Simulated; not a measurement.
Program: an electronic-structure code. Geometries: PBE0-D4/def2-TZVP. ΔE: electronic, gas phase. CBS: MP2 limit from def2 TZ/QZ plus the TZ coupled-cluster correction, frozen cores. This one scheme is used for every species. Functionals use def2-TZVPP. B3LYP here is the variant with VWN-RPA as its local correlation; programs differ in this. Each species was taken in one conformer, which may not be the lowest. Close contacts that the SMILES don't draw, and that count in the energies: S···Al 2.56 Å in `[F][AlH][CH2][SiH2]S`.

Consider the substitution at a C–Si bond: `[F][AlH][CH2][SiH2]S` + H–F → `F[CH2][AlH][F]` + `[SiH3]S`.

`[F][AlH][CH2][SiH2]S`:

Z-matrix (Å, degrees):
```
Al
C 1 1.992
Si 1 2.872 2 39.3
F 1 1.667 2 113.6 3 -104.4
S 1 2.560 2 86.9 3 -6.8
H 1 1.581 2 122.2 3 101.2
H 2 1.093 1 110.0 3 116.7
H 2 1.092 1 114.9 3 -119.3
H 3 1.483 1 115.3 2 100.5
H 3 1.484 1 133.6 2 -88.7
H 5 1.346 1 88.1 2 -89.9
```

H–F:

Cartesian coordinates in Å:
```
F 0.446 -0.078 0.079
H -0.446 0.078 -0.079
```

`F[CH2][AlH][F]`:

Z-matrix (Å, degrees):
```
C
Al 1 1.974
F 1 1.392 2 112.9
H 1 1.099 2 111.0 3 121.4
H 1 1.099 2 111.1 3 -121.4
F 2 1.646 1 119.6 3 0.1
H 2 1.578 1 122.4 3 -180.0
```

`[SiH3]S`:

```xyz
6

Si   -0.212    0.280   -0.394
S     0.296   -1.472    0.720
H    -1.060    1.206    0.400
H    -0.970   -0.221   -1.565
H     0.999    1.010   -0.847
H     0.948   -0.804    1.687
```

```
             level  ΔE (kJ/mol)
          B3LYP-D4        160.3
           ωB97X-V        165.1
     HF/def2-TZVPP        130.5
SCS-MP2/def2-TZVPP        173.8
```

Question: What does CCSD(T)/CBS give? (Best estimate.)

Answer: Computed: +182.5 kJ/mol. The listed levels differ from it by -22.2, -17.4, -52.0, -8.7 kJ/mol.

Largest T1 diagnostic among the species: 0.012.

From PBE to PBE0 (25 % exact exchange), in def2-TZVPP and without D4, ΔE moves by +8.4 kJ/mol. In def2-TZVPP, CCSD(T) changes the Hartree–Fock value by +46.5 kJ/mol (the triples alone add +6.7 kJ/mol) and MP2 changes it by +62.6 kJ/mol. The D4 term adds +18.2 kJ/mol with B3LYP and +9.8 kJ/mol with PBE0; it sums over pairs of atoms, weighted by their polarisabilities, and B3LYP, whose exchange is more repulsive, gets the larger term.

CCSD(T)/CBS has its own doubt, a few kJ/mol and more with outer-core shells, so smaller differences from it don't rank the levels.

Wall-clock times of runs on species here (2 to 11 atoms): PBE0-D4/def2-TZVPP single point (4 runs), 0.15 to 2.9 s each on 2 to 4 threads; B3LYP-D4/def2-TZVPP single point (4 runs), 0.25 to 4.7 s each on 2 to 4 threads; wB97X-V/def2-TZVPP single point (4 runs), 0.4 to 8.5 s each on 2 to 4 threads; PBE0-D4/def2-TZVP relaxation (4 runs), 0.76 to 37 s each on 2 to 4 threads; PBE0-D4/def2-TZVP vibrational analysis (3 runs), 1.2 to 79 s each on 2 threads; CCSD(T)/def2-TZVPP single point (4 runs), 0.25 to 96 s each on 2 to 4 threads. They ran on Arm Neoverse V1 or Intel Xeon Platinum 8488C (where recorded). Some hosts were shared, and the program was a development build.
